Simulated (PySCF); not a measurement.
A PySCF script (with the pyscf-properties extension) for the NMR shieldings of SMILES CC(=O)CS[CH2][GeH3], C4H10GeOS, on a GFN2-xTB geometry:

```python
import basis_set_exchange as bse
import numpy as np
from pyscf import gto, dft
from pyscf.prop import nmr

atoms = """
C    -2.727787    0.147890    0.559156
C    -1.699155    0.692325   -0.392014
O    -1.408349    1.861886   -0.466917
C    -0.980255   -0.351663   -1.205031
S     0.438961   -0.866075   -0.160031
C     1.485502    0.604412   -0.315010
Ge    3.022078    0.429016    0.905331
H    -3.082335    0.932846    1.221714
H    -2.301445   -0.667156    1.139463
H    -3.565593   -0.245883   -0.014228
H    -1.573425   -1.246490   -1.372956
H    -0.585013    0.045156   -2.139257
H     0.884403    1.480045   -0.067290
H     1.812299    0.683025   -1.352669
H     3.886702    1.641629    0.785760
H     2.556828    0.293575    2.313935
H     3.829588   -0.773047    0.550136
"""
names = dict.fromkeys(["C", "O", "S", "Ge", "H"], "pcSseg-1")
basis = {el: gto.basis.parse(bse.get_basis(n, elements=[el], fmt="nwchem")) for el, n in names.items()}
mol = gto.M(atom=atoms, basis=basis, charge=0, verbose=0)
mf = dft.RKS(mol, xc="PBE0")
mf.grids.level = 2
mf.grids.alignment = dft.numint.BLKSIZE   # the property module wants whole blocks of grid points
mf.conv_tol = 1e-9
mf.kernel()

calc = nmr.RKS(mf)   # GIAO
C = mf.mo_coeff
Co = C[:, mf.mo_occ > 0]
resp = mf.gen_response(singlet=True, hermi=2)
def vind(x):   # induced exchange potential for any number of trial vectors
    d = np.einsum("pi,xij,qj->xpq", C, 2 * x.reshape(-1, C.shape[1], Co.shape[1]), Co, optimize=True)
    return np.einsum("xpq,pi,qj->xij", resp(d - d.transpose(0, 2, 1)), C, Co, optimize=True).ravel()
mo1, _ = nmr.rhf.solve_mo1(calc, with_cphf=vind)
sigma = calc.kernel(mo1)
for i, s in enumerate(sigma):   # ppm
    print("%2d %-2s %9.2f" % (i, mol.atom_pure_symbol(i), np.trace(s) / 3))
```

**Question.** What does it print?

**Answer.** 
```
 0 C     157.51
 1 C     -15.68
 2 O    -314.62
 3 C     139.30
 4 S     516.60
 5 C     169.87
 6 Ge   1567.03
 7 H      29.87
 8 H      28.60
 9 H      29.69
10 H      28.65
11 H      29.25
12 H      29.33
13 H      29.91
14 H      28.02
15 H      28.29
16 H      28.21
```

These numbers come from an equivalent density-fitted implementation of the same equations, which agrees with the script to about 0.01 ppm for H and up to a few tenths of a ppm for heavy atoms, so last digits may differ.

Relativistic effects, spin–orbit coupling among them, are left out; they matter for Ge and for the light atoms bonded to it.

Size and cost of the density-fitted run: 200 basis functions, 82 s wall time on 1 thread of an Arm Neoverse N1, shared host; peak memory 0.93 GiB.
